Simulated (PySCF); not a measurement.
PySCF job for Ga(F)2(OH)(NH3) (F2GaH4NO), SMILES N.[OH][Ga]([F])[F] (of its parts, which are bonded in the computed structure), neutral, multiplicity 1, PBE/pcSseg-1. Coordinates come from a PBE0-D3(BJ)/def2-SVP optimisation. The structure was generated by enumeration; whether it is a known compound was not checked. Other conformers were not sampled.

```python
import numpy as np
from pyscf import gto, scf, dft
from pyscf.prop.nmr import rks as nmr

mol = gto.M(
    atom='''
    Ga    0.00567732   -0.19180715   -0.00000000
    F     0.93415193   -0.46953649   -1.47505939
    F     0.93415193   -0.46953657    1.47505936
    O    -1.76174564   -0.47565338   -0.00000001
    H    -2.03320983   -1.39749155   -0.00000002
    N    -0.07945593    1.85554666    0.00000004
    H     0.37663480    2.23623866    0.82984922
    H     0.37663479    2.23623869   -0.82984913
    H    -1.06063480    2.13909370    0.00000005
    ''',
    basis='pcSseg-1',
    charge=0,
    spin=0,
    max_memory=1600,
    verbose=3,
)
mf = dft.RKS(mol, xc='pbe')
mf.grids.level = 3
mf.conv_tol = 1e-10
mf.max_cycle = 100
mf.kernel()
n = nmr.NMR(mf)
n.verbose = 2
n.max_cycle_cphf = 60
sigma = n.kernel()
print('atom   isotropic/ppm   span/ppm')
for i, s in enumerate(sigma):
    w = np.linalg.eigvalsh((s + s.T) / 2)
    print(f'{mol.atom_symbol(i):2s}{i + 1:3d} {w.mean():14.3f} {w[2] - w[0]:11.3f}')
```

It prints:

```
converged SCF energy = -2256.24109042172
atom   isotropic/ppm   span/ppm
Ga  1       1516.529     352.584
F   2        351.547     120.072
F   3        351.547     120.072
O   4        314.735      38.056
H   5         30.833      24.511
N   6        229.487       3.289
H   7         29.366      16.540
H   8         29.366      16.540
H   9         29.079      16.794
```

Self-consistency was reached.

Cost: about 16 core-seconds (a rough figure).
